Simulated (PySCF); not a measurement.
Job file and geometry (Å, from GFN2-xTB) of an NMR shielding run on `C/N=C\C[CH2][GeH2][NH]C`, C5H14GeN2, GIAO PBE0/pcSseg-1 NMR shielding, non-relativistic, gas phase in PySCF 2.14.0, density-fitted response routines; density fitting, a coarse starting grid and PySCF grid level 2 are the driver's defaults:

```
$ OMP_NUM_THREADS=1 python probes_run.py task.json out

{"job": {"kind": "nmr", "xc": "PBE0", "basis": "pcSseg-1"}, "charge": 0, "multiplicity": 1}
C      4.161105     0.603280    -0.119502
N      3.692576    -0.667597     0.357356
C      2.468371    -0.950188     0.358226
C      1.322226    -0.092062    -0.096648
C     -0.034771    -0.728088     0.168264
Ge    -1.548771     0.405204    -0.413398
N     -3.062118    -0.323096     0.281391
C     -4.376239     0.249311     0.049851
H      3.629443     1.445319     0.334737
H      4.036853     0.677591    -1.203043
H      5.221438     0.677208     0.118008
H      2.214598    -1.938402     0.729682
H      1.445617     0.109602    -1.167381
H      1.384474     0.878437     0.408880
H     -0.144549    -0.924737     1.236497
H     -0.089303    -1.692379    -0.341555
H     -1.505712     1.799656     0.157370
H     -1.560499     0.586330    -1.927557
H     -3.106444    -1.332975     0.264166
H     -4.289658     1.334383     0.084839
H     -4.806378    -0.027133    -0.919232
H     -5.062669    -0.070279     0.836629
```

Question: What does the program print?

Answer: 
```
coarse grid: 78168 points
cycle   1  E = -2384.4401413345  dE =  4.326e-02  |g| = 9.720e-01  |ddm| = 4.143e+00
cycle   2  E = -2384.3674389566  dE =  7.270e-02  |g| = 1.105e+00  |ddm| = 1.358e+00
cycle   3  E = -2384.5333382385  dE = -1.659e-01  |g| = 1.946e-01  |ddm| = 8.989e-01
cycle   4  E = -2384.5400335639  dE = -6.695e-03  |g| = 8.612e-02  |ddm| = 1.891e-01
cycle   5  E = -2384.5414157208  dE = -1.382e-03  |g| = 1.865e-02  |ddm| = 7.960e-02
cycle   6  E = -2384.5414884862  dE = -7.277e-05  |g| = 6.118e-03  |ddm| = 1.971e-02
cycle   7  E = -2384.5414957972  dE = -7.311e-06  |g| = 9.332e-04  |ddm| = 5.375e-03
final grid: 166272 points
cycle   8  E = -2384.5414997267  dE =  2.144e-08  |g| = 1.104e-03  |ddm| = 2.507e-03
cycle   9  E = -2384.5414994736  dE =  2.531e-07  |g| = 1.534e-03  |ddm| = 2.300e-03
cycle  10  E = -2384.5415000187  dE = -5.451e-07  |g| = 1.534e-04  |ddm| = 1.354e-03
cycle  11  E = -2384.5415000236  dE = -4.859e-09  |g| = 5.028e-05  |ddm| = 1.437e-04
cycle  12  E = -2384.5415000240  dE = -4.693e-10  |g| = 7.594e-06  |ddm| = 4.040e-05
converged SCF energy = -2384.5415000240

GIAO shielding tensors (ppm)
atom      isotropic    diamagn.    paramagn.     s11        s22        s33       span
  0 C      147.159     249.805    -102.646    130.165    135.410    175.902     45.737
  1 N     -119.296     324.085    -443.381   -495.187   -134.005    271.304    766.490
  2 C       11.324     253.410    -242.086    -96.300     33.565     96.707    193.007
  3 C      161.880     253.646     -91.767    152.088    163.573    169.978     17.889
  4 C      173.743     254.252     -80.509    155.695    176.369    189.165     33.470
  5 Ge    1387.492    2758.586   -1371.094   1302.678   1309.819   1549.977    247.300
  6 N      258.699     326.958     -68.259    214.670    256.791    304.634     89.964
  7 C      151.222     238.465     -87.243    126.286    140.011    187.370     61.084
  8 H       28.681      31.529      -2.848     24.742     29.229     32.072      7.329
  9 H       28.760      30.285      -1.526     25.095     28.249     32.934      7.839
 10 H       27.456      27.005       0.451     23.787     26.701     31.881      8.094
 11 H       23.949      30.394      -6.445     20.904     22.262     28.683      7.779
 12 H       29.953      34.419      -4.466     23.929     31.139     34.791     10.861
 13 H       29.615      34.797      -5.182     23.373     30.737     34.736     11.364
 14 H       30.465      34.362      -3.897     25.185     29.908     36.302     11.116
 15 H       30.475      34.124      -3.649     25.295     29.758     36.373     11.078
 16 H       27.349      31.892      -4.543     20.765     23.169     38.113     17.348
 17 H       26.781      31.364      -4.583     20.142     22.292     37.910     17.768
 18 H       32.527      35.852      -3.325     21.339     32.932     43.311     21.972
 19 H       29.236      27.296       1.941     24.713     27.279     35.717     11.004
 20 H       28.811      25.661       3.150     23.350     26.532     36.550     13.200
 21 H       28.652      25.276       3.376     23.181     26.236     36.539     13.358
```

Relativistic effects, spin–orbit coupling among them, are left out; they matter for Ge and for the light atoms bonded to it.

Size and cost of the density-fitted run: 230 basis functions, 71 s wall time on 1 thread of an Arm Neoverse V1, shared host; peak memory 1 GiB.
